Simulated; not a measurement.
Results of a calculation; reference values are marked as such.
Species: Np4+. Configuration: [Rn] 5f2 6d1 (not the ground configuration). Level of theory: scalar-relativistic Kohn-Sham, PBEsol, spin-polarised, spherical densities, finite nucleus; open shells are filled with parallel spins first (spin-orbit coupling, left out, can overturn this in heavy ions); Fermi nuclear charge, rms radius 5.7436 fm (a radial shooting solver on a logarithmic mesh with Libxc functionals).

Normalised radial functions P(r) = r R(r), r in bohr:

| r | 6s up | 6p down | 5f up |
|---|---|---|---|
| 0.001333 | 0.0855 | 0.0038 | 0.0000 |
| 0.001551 | 0.0931 | 0.0049 | 0.0000 |
| 0.001806 | 0.1009 | 0.0062 | 0.0000 |
| 0.002103 | 0.1088 | 0.0079 | 0.0000 |
| 0.002428 | 0.1161 | 0.0099 | 0.0000 |
| 0.002827 | 0.1233 | 0.0126 | 0.0000 |
| 0.003291 | 0.1297 | 0.0159 | 0.0000 |
| 0.003831 | 0.1347 | 0.0201 | 0.0000 |
| 0.00446 | 0.1379 | 0.0253 | 0.0000 |
| 0.005192 | 0.1384 | 0.0317 | 0.0000 |
| 0.005996 | 0.1358 | 0.0391 | 0.0000 |
| 0.006981 | 0.1289 | 0.0485 | 0.0000 |
| 0.008126 | 0.1168 | 0.0597 | 0.0001 |
| 0.009461 | 0.0987 | 0.0729 | 0.0001 |
| 0.01101 | 0.0738 | 0.0880 | 0.0002 |
| 0.01282 | 0.0419 | 0.1049 | 0.0003 |
| 0.01493 | 0.0032 | 0.1230 | 0.0006 |
| 0.01724 | -0.0387 | 0.1404 | 0.0010 |
| 0.02007 | -0.0859 | 0.1575 | 0.0017 |
| 0.02336 | -0.1325 | 0.1712 | 0.0028 |
| 0.0272 | -0.1729 | 0.1785 | 0.0046 |
| 0.03166 | -0.2001 | 0.1758 | 0.0076 |
| 0.03686 | -0.2065 | 0.1594 | 0.0124 |
| 0.04257 | -0.1868 | 0.1282 | 0.0194 |
| 0.04956 | -0.1345 | 0.0769 | 0.0305 |
| 0.05769 | -0.0509 | 0.0082 | 0.0470 |
| 0.06716 | 0.0555 | -0.0723 | 0.0709 |
| 0.07819 | 0.1664 | -0.1532 | 0.1041 |
| 0.09102 | 0.2551 | -0.2177 | 0.1483 |
| 0.1051 | 0.2912 | -0.2457 | 0.2011 |
| 0.1224 | 0.2551 | -0.2236 | 0.2670 |
| 0.1425 | 0.1356 | -0.1402 | 0.3392 |
| 0.1659 | -0.0473 | -0.0043 | 0.4095 |
| 0.1931 | -0.2425 | 0.1544 | 0.4653 |
| 0.2248 | -0.3794 | 0.2884 | 0.4911 |
| 0.2596 | -0.3950 | 0.3450 | 0.4732 |
| 0.3022 | -0.2610 | 0.2947 | 0.3976 |
| 0.3518 | 0.0012 | 0.1284 | 0.2585 |
| 0.4096 | 0.3056 | -0.1128 | 0.0614 |
| 0.4768 | 0.5330 | -0.3509 | -0.1765 |
| 0.5551 | 0.5780 | -0.4958 | -0.4281 |
| 0.6462 | 0.3966 | -0.4795 | -0.6602 |
| 0.7463 | 0.0521 | -0.2998 | -0.8330 |
| 0.8688 | -0.3875 | 0.0211 | -0.9436 |
| 1.011 | -0.7719 | 0.3896 | -0.9719 |
| 1.177 | -0.9970 | 0.7061 | -0.9243 |
| 1.371 | -1.0256 | 0.8960 | -0.8181 |
| 1.596 | -0.8888 | 0.9294 | -0.6752 |
| 1.843 | -0.6741 | 0.8331 | -0.5269 |
| 2.146 | -0.4350 | 0.6468 | -0.3759 |
| 2.498 | -0.2397 | 0.4367 | -0.2455 |
| 2.908 | -0.1113 | 0.2553 | -0.1448 |
| 3.385 | -0.0428 | 0.1276 | -0.0762 |
| 3.941 | -0.0133 | 0.0534 | -0.0351 |
| 4.551 | -0.0035 | 0.0193 | -0.0146 |
| 5.298 | -0.0007 | 0.0053 | -0.0048 |
| 6.168 | -0.0001 | 0.0011 | -0.0013 |
| 7.181 | 0.0000 | 0.0002 | -0.0003 |

6s up: eigenvalue -91.071 eV, 5 radial nodes at r = 0.0151, 0.0622, 0.160, 0.352, 0.760 bohr, <r> = 1.39 bohr, 90 % of the charge inside 1.97 bohr. 6p down: eigenvalue -61.452 eV, 4 radial nodes at r = 0.0586, 0.167, 0.383, 0.861 bohr, <r> = 1.67 bohr, 90 % of the charge inside 2.37 bohr. 5f up: eigenvalue -46.306 eV, 1 radial node at r = 0.427 bohr, <r> = 1.23 bohr, 90 % of the charge inside 1.91 bohr.

The run behind this took 0.32 s (wall time) on one thread (processor not recorded).
